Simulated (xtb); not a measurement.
H₃Si₂, charge +1, singlet, at a GFN2-xTB geometry (a state made from the parent by changing its charge), atoms displaced at random by about 0.02 Å a coordinate; GFN2-xTB with ALPB(dmf) run with xtb.

Input for xtb:
```
$ xtb mol.xyz --gfn 2 --chrg 1 --opt --alpb dmf --json

# file mol.xyz
5

Si     1.36532282    -0.05611390    -0.01832051
Si    -1.07621885     0.02203551     0.02551750
H     -1.41251372     1.40737104    -0.23083719
H     -1.50213836    -0.40961853     1.33999690
H     -1.53613010    -0.87945518    -1.05682507
```

It wrote (shortened):

```
   ID    Z sym.   atoms
    1   14 Si     1, 2
    2    1 H      3-5

           -------------------------------------------------
          |                Calculation Setup                |
           -------------------------------------------------

           -------------------------------------------------
          |                 G F N 2 - x T B                 |
           -------------------------------------------------

      * Solvation model:               ALPB
        Solvent                        dmf
        Parameter file                 internal GFN2-xTB/ALPB
        Dielectric constant                3.7000E+01
        Reference state                gsolv [1 M gas/solution]
        Free energy shift                  6.0086E-03 Eh       3.7705E+00 kcal/mol
        Temperature                        2.9815E+02 K
        Density                            9.5000E-01 kg/L
        Solvent mass                       7.3100E+01 g/mol
        Interaction kernel             P16
        Born radius scaling (c1)           1.8540E+00
        Born radii integrator          GBOBC
        Born offset                        0.0000E+00 a0       0.0000E+00 AA
        H-bond correction              true
        Ion screening                  false
        Surface tension                    1.0000E-05 Eh       1.5569E+01 dyn/cm
        Grid points                               230 per atom

          ...................................................
          :                      SETUP                      :
          :.................................................:
          :  # basis functions                  23          :
          :  # atomic orbitals                  21          :
          :  # shells                            9          :
          :  # electrons                        10          :
          :  max. iterations                   250          :
          :  Hamiltonian                  GFN2-xTB          :
          :  restarted?                      false          :
          :  GBSA solvation                   true          :
          :  PC potential                    false          :
          :  electronic temp.          300.0000000     K    :
          :  accuracy                    1.0000000          :
          :  -> integral cutoff          0.2500000E+02      :
          :  -> integral neglect         0.1000000E-07      :
          :  -> SCF convergence          0.1000000E-05 Eh   :
          :  -> wf. convergence          0.1000000E-03 e    :
          :  Broyden damping             0.4000000          :
          :  net charge                          1          :
          :  unpaired electrons                  0          :
          ...................................................

 iter      E             dE          RMSdq      gap      omega  full diag
   1     -4.5680121 -0.456801E+01  0.197E+01    0.90       0.0  T
   2     -4.5818507 -0.138385E-01  0.126E+01    1.09       1.0  T
   3     -4.5598818  0.219689E-01  0.541E+00    1.05       1.0  T
   4     -4.5842319 -0.243501E-01  0.265E+00    1.25       1.0  T
   5     -4.5879201 -0.368828E-02  0.487E-01    1.40       1.0  T
   6     -4.5883049 -0.384750E-03  0.409E-01    1.44       1.0  T
   7     -4.5882214  0.835443E-04  0.418E-01    1.45       1.0  T
   8     -4.5883039 -0.825373E-04  0.731E-02    1.44       1.0  T
   9     -4.5883215 -0.175768E-04  0.555E-02    1.43       1.0  T
  10     -4.5883233 -0.181755E-05  0.360E-02    1.43       1.2  T
  11     -4.5883240 -0.732352E-06  0.107E-02    1.43       4.2  T
  12     -4.5883243 -0.244064E-06  0.333E-03    1.43      13.4  T
  13     -4.5883243 -0.296781E-07  0.839E-04    1.43      53.3  T
  14     -4.5883243  0.264259E-08  0.111E-03    1.43      40.5  T
  15     -4.5883243 -0.266313E-08  0.109E-04    1.43     412.1  T

   *** convergence criteria satisfied after 15 iterations ***

         :::::::::::::::::::::::::::::::::::::::::::::::::::::
[...]
         :: total energy              -4.556699547156 Eh    ::
 * total energy  :    -4.5566995 Eh     change       -0.2711431E-10 Eh
 * total energy  :    -4.5571609 Eh     change       -0.4613154E-03 Eh
 * total energy  :    -4.5572199 Eh     change       -0.5908717E-04 Eh
 * total energy  :    -4.5572284 Eh     change       -0.8439366E-05 Eh
 * total energy  :    -4.5572331 Eh     change       -0.4661388E-05 Eh
   *** GEOMETRY OPTIMIZATION CONVERGED AFTER 5 ITERATIONS ***
         :: total energy              -4.557233050556 Eh    ::
[...]
         :::::::::::::::::::::::::::::::::::::::::::::::::::::

           -------------------------------------------------
          |                Property Printout                |
           -------------------------------------------------

    * Orbital Energies and Occupations

         #    Occupation            Energy/Eh            Energy/eV
      -------------------------------------------------------------
         1        2.0000           -0.8273308             -22.5128
         2        2.0000           -0.6795563             -18.4917
         3        2.0000           -0.4793494             -13.0438
         4        2.0000           -0.4793343             -13.0434
         5        2.0000           -0.4348500             -11.8329 (HOMO)
         6                         -0.3817557             -10.3881 (LUMO)
         7                         -0.3817470             -10.3879
         8                         -0.2792747              -7.5995
         9                         -0.2543138              -6.9202
        10                         -0.2542796              -6.9193
        11                         -0.1962070              -5.3391
        12                         -0.1922089              -5.2303
        13                         -0.1921976              -5.2300
        14                         -0.1443310              -3.9274
        15                         -0.1443067              -3.9268
        16                         -0.0848962              -2.3101
       ...                                ...                  ...
        21                          0.6211493              16.9023
      -------------------------------------------------------------
                  HL-Gap            0.0530943 Eh            1.4448 eV
             Fermi-level           -0.4086177 Eh          -11.1191 eV

     #   Z          covCN         q      C6AA      α(0)
     1  14 Si       0.904     0.573   213.391    31.743
     2  14 Si       3.653     0.417    99.551    19.128
     3   1 H        0.916     0.003     3.008     2.713
     4   1 H        0.916     0.003     3.006     2.712
     5   1 H        0.916     0.003     3.005     2.711

 Mol. C6AA /au·bohr⁶  :        876.676628
 Mol. C8AA /au·bohr⁸  :      50701.725718
 Mol. α(0) /au        :         59.006952

Wiberg/Mayer (AO) data.
largest (>0.10) Wiberg bond orders for each atom

 ---------------------------------------------------------------------------
     #   Z sym  total        # sym  WBO       # sym  WBO       # sym  WBO
 ---------------------------------------------------------------------------
     1  14 Si   1.255 --     2 Si   1.030
     2  14 Si   3.604 --     1 Si   1.030     4 H    0.858     3 H    0.858
                             5 H    0.858
     3   1 H    1.000 --     2 Si   0.858
     4   1 H    1.000 --     2 Si   0.858
     5   1 H    1.000 --     2 Si   0.858
 ---------------------------------------------------------------------------

Topologies differ in total number of bonds
Writing topology from bond orders to xtbtopo.mol

molecular dipole:
                 x           y           z       tot (Debye)
 q only:        0.595      -0.055       0.001
   full:        0.471      -0.050       0.002       1.204
molecular quadrupole (traceless):
                xx          xy          yy          xz          yz          zz
 q only:        5.394      -0.346      -2.690      -0.073       0.003      -2.704
  q+dip:        4.582      -0.288      -2.286      -0.062       0.004      -2.296
   full:        0.625      -0.059      -0.311      -0.004       0.001      -0.314

optimized geometry written to: xtbopt.xyz

           -------------------------------------------------
          | TOTAL ENERGY               -4.557233050556 Eh   |
          | GRADIENT NORM               0.000300979555 Eh/α |
          | HOMO-LUMO GAP               1.444770047546 eV   |
           -------------------------------------------------

normal termination of xtb
```
